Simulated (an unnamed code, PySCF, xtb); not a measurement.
Pair of molecules: C2H2 (SMILES C#C) (first 4 atoms) with H4OSi (SMILES O[SiH3]); geometry from B3LYP-D3(BJ)/def2-TZVP, rigid monomers moved along the line of their centres of mass till C1···H7 is 2.71 Å.
(charge 0, multiplicity 1):
```xyz
10

C      0.1352     0.8027     0.5367
C      0.2253    -0.3889     0.4559
H      0.0585     1.8612     0.6060
H      0.3089    -1.4465     0.3811
O     -1.1262    -0.1069     3.8209
Si     0.1653    -0.0534     4.8440
H     -0.9368    -0.0347     2.8774
H      1.1204    -1.1618     4.5886
H     -0.3825    -0.1784     6.2101
H      0.9138     1.2239     4.7239
```

Interaction energies are E(AB) − E(A) − E(B) at the monomers' geometry in the complex; basis-set methods are counterpoise corrected. Rows marked so take none.

Frozen-core correlation. CBS(a, b) extrapolates the correlation energy as X⁻³ and adds the Hartree–Fock energy of set b. Rows in 3-21G carry no dispersion term and start afresh at each structure.

Run with the unnamed code (Gaussian orbitals); PySCF for 3-21G rows; xtb for the GFN methods. Values without a source in brackets are computed.

Task: Give the interaction energy at the level MP2/CBS(aug-cc-pV(D+d)Z, aug-cc-pV(T+d)Z) + ΔCCSD(T)/aug-cc-pV(D+d)Z.

Result: -134 meV

Task: Give the interaction energy at the level HF/3-21G (no counterpoise).

Result: -139 meV

Task: What is the computed interaction energy (GFN-FF)?

Result: -106 meV

The unnamed code is a program for electronic structure.
